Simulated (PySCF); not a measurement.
C4H11BO, SMILES CCOB(C)C (GFN2-xTB optimised geometry):

```
17

B     -0.549     0.118     0.000
C     -1.245    -1.313    -0.025
H     -0.523    -2.123    -0.066
H     -1.909    -1.411    -0.881
H     -1.860    -1.460     0.861
C     -1.442     1.446     0.000
H     -1.192     2.106     0.829
H     -2.504     1.230     0.063
H     -1.282     2.019    -0.913
O      0.786     0.118     0.000
C      1.618     1.255     0.048
C      2.031     1.563     1.483
H      2.504     1.022    -0.554
H      1.112     2.123    -0.391
H      2.530     0.702     1.919
H      2.709     2.413     1.501
H      1.155     1.794     2.083
```

Method: CAM-B3LYP/def2-SVP (PySCF).

What are the frontier orbital energies and the dipole moment?

HOMO-2 -10.74 eV, HOMO-1 -10.15 eV, HOMO -9.19 eV, LUMO 2.12 eV, LUMO+1 2.52 eV; dipole moment 1.62 D.

On the same geometry PBE/def2-SVP run with PySCF gives HOMO-2 -7.70 eV, HOMO-1 -7.23 eV, HOMO -6.29 eV, LUMO -0.10 eV, LUMO+1 0.85 eV; dipole moment 1.55 D.

Meta-Löwdin charges at CAM-B3LYP/def2-SVP: B1 0.33, C2 -0.42, H3 0.10, H4 0.10, H5 0.11, C6 -0.43, H7 0.10, H8 0.10, H9 0.11, O10 -0.36, C11 0.06, C12 -0.29, H13 0.10, H14 0.08, H15 0.10, H16 0.10, H17 0.10.
